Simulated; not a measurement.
## Nudged elastic band run: Cl$_{3}$GeH$_{3}$S

The input (input.yaml):

```yaml
crystal:
  periodic: [false, false, false]
  atoms:
    - { symbol: Ge, position_ang: [0.379775, 0.036996, -0.119862] }
    - { symbol: H, position_ang: [0.441815, 0.4733, 1.33289] }
    - { symbol: Cl, position_ang: [2.318046, 0.177395, -1.028836] }
    - { symbol: Cl, position_ang: [-0.948459, 1.267783, -1.276695] }
    - { symbol: Cl, position_ang: [-0.264239, -2.004381, -0.321135] }
    - { symbol: S, position_ang: [-2.74761, -0.049325, 1.866539] }
    - { symbol: H, position_ang: [-3.087903, 0.505283, 0.682161] }
    - { symbol: H, position_ang: [-2.661224, -1.279851, 1.314538] }
basis:
  gaussian: { orbitals: def2-SVP }
hamiltonian:
  xc: r2scan
  dispersion: d4
neb:
  order_check: false
  images: 7
  f_tol: 0.05
  max_iterations: 60
  final_atoms:
    - { symbol: Ge, position_ang: [-0.65009947, -0.59518899, -0.50998664] }
    - { symbol: H, position_ang: [0.20302248, 1.45979669, 2.40211317] }
    - { symbol: Cl, position_ang: [1.28572803, -0.7721149, 0.38120876] }
    - { symbol: Cl, position_ang: [-0.92125325, 1.41553454, -1.2031338] }
    - { symbol: Cl, position_ang: [-0.74511929, -1.85734458, -2.24282766] }
    - { symbol: S, position_ang: [-2.12326067, -1.18182562, 1.00881639] }
    - { symbol: H, position_ang: [-3.14232861, -1.12483774, 0.11776419] }
    - { symbol: H, position_ang: [-0.47648821, 1.78318059, 2.4956456] }
  initial_path:
    images:
      - { positions_ang: [[0.379775, 0.036996, -0.119862], [0.441815, 0.4733, 1.33289], [2.318046, 0.177395, -1.028836], [-0.948459, 1.267783, -1.276695], [-0.264239, -2.004381, -0.321135], [-2.74761, -0.049325, 1.866539], [-3.087903, 0.505283, 0.682161], [-2.661224, -1.279851, 1.314538]] }
      - { positions_ang: [[0.28200084, 0.02019005, -0.09919072], [0.34585424, 0.38541772, 1.46353385], [2.25198681, 0.10727469, -0.98390411], [-0.98049076, 1.38162065, -1.17781185], [-0.47062354, -1.97532985, -0.38851474], [-2.66077498, -0.02450553, 1.61267279], [-3.11278339, 0.15935217, 0.55146429], [-2.22496822, -0.9268199, 1.47135047]] }
      - { positions_ang: [[0.18422668, 0.00338409, -0.07851944], [0.24989348, 0.29753545, 1.5941777], [2.18592762, 0.03715438, -0.93897221], [-1.01252252, 1.4954583, -1.07892869], [-0.67700809, -1.94627869, -0.45589448], [-2.57393997, 0.00031393, 1.35880659], [-3.13766378, -0.18657866, 0.42076759], [-1.78871243, -0.5737888, 1.62816294]] }
      - { positions_ang: [[0.08645252, -0.01342186, -0.05784815], [0.15393272, 0.20965317, 1.72482155], [2.11986843, -0.03296593, -0.89404032], [-1.04455429, 1.60929595, -0.98004554], [-0.88339263, -1.91722754, -0.52327422], [-2.48710495, 0.0251334, 1.10494038], [-3.16254416, -0.5325095, 0.29007088], [-1.35245665, -0.22075769, 1.78497541]] }
      - { positions_ang: [[-0.01132164, -0.03022782, -0.03717687], [0.05797197, 0.12177089, 1.85546541], [2.05380924, -0.10308624, -0.84910842], [-1.07658605, 1.72313361, -0.88116239], [-1.08977717, -1.88817639, -0.59065396], [-2.40026993, 0.04995287, 0.85107417], [-3.18742455, -0.87844033, 0.15937418], [-0.91620087, 0.13227341, 1.94178789]] }
      - { positions_ang: [[-0.1710161, -0.17146811, -0.15537931], [0.09423459, 0.45627734, 1.99212735], [1.86178894, -0.27034341, -0.54152913], [-1.03775285, 1.64623384, -0.96165524], [-1.0036127, -1.88046843, -1.00369739], [-2.33101762, -0.25799175, 0.89050973], [-3.17615057, -0.94003968, 0.14897168], [-0.8062727, 0.5450002, 2.08025232]] }
      - { positions_ang: [[-0.33071055, -0.3127084, -0.27358176], [0.13049722, 0.79078379, 2.12878929], [1.66976863, -0.43760057, -0.23394983], [-0.99891965, 1.56933407, -1.0421481], [-0.91744823, -1.87276048, -1.41674081], [-2.2617653, -0.56593637, 0.92994528], [-3.16487658, -1.00163903, 0.13856918], [-0.69634454, 0.957727, 2.21871674]] }
      - { positions_ang: [[-0.49040501, -0.4539487, -0.3917842], [0.16675985, 1.12529024, 2.26545123], [1.47774833, -0.60485773, 0.07362946], [-0.96008645, 1.4924343, -1.12264095], [-0.83128376, -1.86505253, -1.82978424], [-2.19251298, -0.873881, 0.96938084], [-3.1536026, -1.06323838, 0.12816668], [-0.58641638, 1.3704538, 2.35718117]] }
      - { positions_ang: [[-0.65009947, -0.59518899, -0.50998664], [0.20302248, 1.45979669, 2.40211317], [1.28572803, -0.7721149, 0.38120876], [-0.92125325, 1.41553454, -1.2031338], [-0.74511929, -1.85734458, -2.24282766], [-2.12326067, -1.18182562, 1.00881639], [-3.14232861, -1.12483774, 0.11776419], [-0.47648821, 1.78318059, 2.4956456]] }
```

Launched with:

```bash
$ dft run input.yaml --threads 4 --pin off --max-ram 5120MiB --backend cpu --events-out ev --progress --plain --runs-dir out
```

Output, in part (warnings, iteration lines, the closing report on the highest movable image, with atoms numbered from 0):

```
NEB end point (image 0): max|allowed force component| = 2.734e-2 eV/Å (the criterion of neb.relax_end_points is 1.000e-2)
NEB end point (image 8): max|allowed force component| = 2.193e-2 eV/Å (the criterion of neb.relax_end_points is 1.000e-2)
NEB iter   1: max|band force component| = 1.986e1 eV/Å  barrier→ = 5.2195 eV  barrier← = 5.3135 eV  Δτ_max = 0.2000 Å  (297 SCF iters)
NEB iter   2: max|band force component| = 6.186e0 eV/Å  barrier→ = 3.3089 eV  barrier← = 3.4029 eV  Δτ_max = 0.2000 Å  (246 SCF iters)
NEB iter   3: max|band force component| = 4.459e0 eV/Å  barrier→ = 2.5264 eV  barrier← = 2.6203 eV  Δτ_max = 0.2000 Å  (234 SCF iters)
NEB iter   4: max|band force component| = 1.165e0 eV/Å  barrier→ = 2.2895 eV  barrier← = 2.3835 eV  Δτ_max = 0.1998 Å  (222 SCF iters)
NEB iter   5: max|band force component| = 7.774e-1 eV/Å  barrier→ = 2.0395 eV  barrier← = 2.1335 eV  Δτ_max = 0.2000 Å  (215 SCF iters)
NEB iter   6: max|band force component| = 1.267e0 eV/Å  barrier→ = 1.8696 eV  barrier← = 1.9636 eV  Δτ_max = 0.1012 Å  (210 SCF iters)
NEB iter   7: max|band force component| = 8.899e-1 eV/Å  barrier→ = 1.6856 eV  barrier← = 1.7796 eV  Δτ_max = 0.1000 Å  (205 SCF iters)
NEB iter   8: max|band force component| = 1.123e0 eV/Å  barrier→ = 1.5745 eV  barrier← = 1.6685 eV  CI = image 4  Δτ_max = 0.1999 Å  (204 SCF iters)
NEB iter   9: max|band force component| = 8.690e-1 eV/Å  barrier→ = 1.9182 eV  barrier← = 2.0122 eV  CI = image 4  Δτ_max = 0.1914 Å  (207 SCF iters)
NEB iter  10: max|band force component| = 6.870e-1 eV/Å  barrier→ = 2.1815 eV  barrier← = 2.2755 eV  CI = image 4  Δτ_max = 0.2000 Å  (209 SCF iters)
NEB iter  11: max|band force component| = 1.034e0 eV/Å  barrier→ = 2.1824 eV  barrier← = 2.2764 eV  CI = image 4  Δτ_max = 0.1024 Å  (215 SCF iters)
NEB iter  12: max|band force component| = 4.365e-1 eV/Å  barrier→ = 2.1623 eV  barrier← = 2.2563 eV  CI = image 4  Δτ_max = 0.1906 Å  (204 SCF iters)
NEB iter  13: max|band force component| = 2.200e-1 eV/Å  barrier→ = 2.1368 eV  barrier← = 2.2308 eV  CI = image 4  Δτ_max = 0.2000 Å  (201 SCF iters)
NEB iter  14: max|band force component| = 3.796e-1 eV/Å  barrier→ = 2.1677 eV  barrier← = 2.2617 eV  CI = image 4  Δτ_max = 0.1003 Å  (202 SCF iters)
NEB iter  15: max|band force component| = 2.069e-1 eV/Å  barrier→ = 2.1234 eV  barrier← = 2.2174 eV  CI = image 4  Δτ_max = 0.1000 Å  (203 SCF iters)
NEB iter  16: max|band force component| = 1.254e-1 eV/Å  barrier→ = 2.1264 eV  barrier← = 2.2204 eV  CI = image 4  Δτ_max = 0.0998 Å  (203 SCF iters)
NEB iter  17: max|band force component| = 5.980e-2 eV/Å  barrier→ = 2.1218 eV  barrier← = 2.2157 eV  CI = image 4  Δτ_max = 0.0597 Å  (202 SCF iters)
NEB iter  18: max|band force component| = 5.574e-2 eV/Å  barrier→ = 2.1195 eV  barrier← = 2.2134 eV  CI = image 4  Δτ_max = 0.0641 Å  (193 SCF iters)
NEB iter  19: max|band force component| = 6.717e-2 eV/Å  barrier→ = 2.1177 eV  barrier← = 2.2117 eV  CI = image 4  Δτ_max = 0.0322 Å  (204 SCF iters)
NEB iter  20: max|band force component| = 3.590e-2 eV/Å  barrier→ = 2.1153 eV  barrier← = 2.2093 eV  CI = image 4  Δτ_max = 0.0517 Å  (193 SCF iters)
NEB iter  21: max|band force component| = 5.371e-2 eV/Å  barrier→ = 2.1118 eV  barrier← = 2.2058 eV  CI = image 4  Δτ_max = 0.0259 Å  (30 SCF iters)
NEB iter  22: max|band force component| = 3.453e-2 eV/Å  barrier→ = 2.1102 eV  barrier← = 2.2042 eV  CI = image 4  Δτ_max = 0.0488 Å  (199 SCF iters)
NEB iter  23: max|band force component| = 6.308e-2 eV/Å  barrier→ = 2.1076 eV  barrier← = 2.2016 eV  CI = image 4  Δτ_max = 0.0246 Å  (30 SCF iters)
NEB iter  24: max|band force component| = 4.350e-2 eV/Å  barrier→ = 2.1064 eV  barrier← = 2.2004 eV  CI = image 4  Δτ_max = 0.0390 Å  (200 SCF iters)
NEB iter  25: max|band force component| = 6.032e-2 eV/Å  barrier→ = 2.1047 eV  barrier← = 2.1987 eV  CI = image 4  Δτ_max = 0.0493 Å  (30 SCF iters)
NEB iter  26: max|band force component| = 4.699e-2 eV/Å  barrier→ = 2.1032 eV  barrier← = 2.1972 eV  CI = image 4  Δτ_max = 0.0322 Å  (196 SCF iters)
NEB iter  27: max|band force component| = 5.671e-2 eV/Å  barrier→ = 2.1018 eV  barrier← = 2.1958 eV  CI = image 4  Δτ_max = 0.0985 Å  (31 SCF iters)
NEB iter  28: max|band force component| = 4.178e-2 eV/Å  barrier→ = 2.1006 eV  barrier← = 2.1946 eV  CI = image 4  Δτ_max = 0.0351 Å  (204 SCF iters)
NEB iter  29: max|band force component| = 5.157e-2 eV/Å  barrier→ = 2.0993 eV  barrier← = 2.1932 eV  CI = image 4  Δτ_max = 0.0984 Å  (30 SCF iters)
NEB iter  30: max|band force component| = 5.249e-2 eV/Å  barrier→ = 2.0984 eV  barrier← = 2.1924 eV  CI = image 4  Δτ_max = 0.0985 Å  (200 SCF iters)
NEB iter  31: max|band force component| = 4.472e-2 eV/Å  barrier→ = 2.0973 eV  barrier← = 2.1913 eV  CI = image 4  Δτ_max = 0.0000 Å  (397 SCF iters)
Total energy: -104946.55988213 eV, -3856.7149403351 hartree
Atom 0 at    -0.377116    -0.056329    -0.191273 Å, force    -0.025459    -0.004955    -0.004538 eV/Å
Atom 1 at    -0.145967     0.375874     1.530636 Å, force     0.001975     0.019992     0.010165 eV/Å
Atom 2 at     1.766885    -0.493790    -0.094508 Å, force    -0.018625    -0.001613     0.002384 eV/Å
Atom 3 at    -0.567410     1.874215    -1.100007 Å, force     0.012204     0.000007    -0.000564 eV/Å
Atom 4 at    -0.931349    -1.687628    -1.520360 Å, force     0.009601    -0.003400    -0.016437 eV/Å
Atom 5 at    -2.632243     0.014861     0.878171 Å, force     0.005326    -0.006560    -0.005461 eV/Å
Atom 6 at    -2.547432    -1.260133     1.328695 Å, force     0.003368     0.001706     0.005995 eV/Å
Atom 7 at    -1.135167     0.360131     1.618247 Å, force     0.011611    -0.005177     0.008456 eV/Å
Dipole moment:    -0.237440    -0.113171     0.466434 e Å
```

The forces met the threshold. The band force fell under the threshold earlier too, but the program's further tests of the path sent the band on. Neighbouring images differ by up to 2.1 eV, so the band resolves the path poorly. A vibrational analysis at the climbing image gives one clearly imaginary mode, 1230i cm⁻¹: a first-order saddle point. The orbitals stay closed-shell, which can raise the energy where a bond breaks towards radicals; this wasn't checked here.

Final band (atoms are numbered from 1 in the order of the input):

```tsv
image	path coordinate (Å)	energy (kcal/mol)	Ge1–H2 (Å)	S6–H8 (Å)	Ge1–S6 (Å)
0	0.00	0.0	1.52	1.35	3.71
1	1.41	0.4	1.52	1.35	3.65
2	2.82	1.2	1.52	1.35	3.70
3	4.23	4.7	1.52	1.35	3.43
4	5.64	48.4	1.79	1.71	2.50
5	7.78	-0.2	3.54	2.81	2.20
6	9.92	-1.9	4.83	4.65	2.20
7	12.06	-2.2	4.04	3.90	2.20
8	14.20	-2.2	3.66	3.70	2.20
```

Time of the run: 9.8 min on 4 threads of Intel(R) Xeon(R) Platinum 8259CL CPU @ 2.50GHz (Skylake/Cascade Lake), with other jobs on the host, peak memory 0.26 GiB.
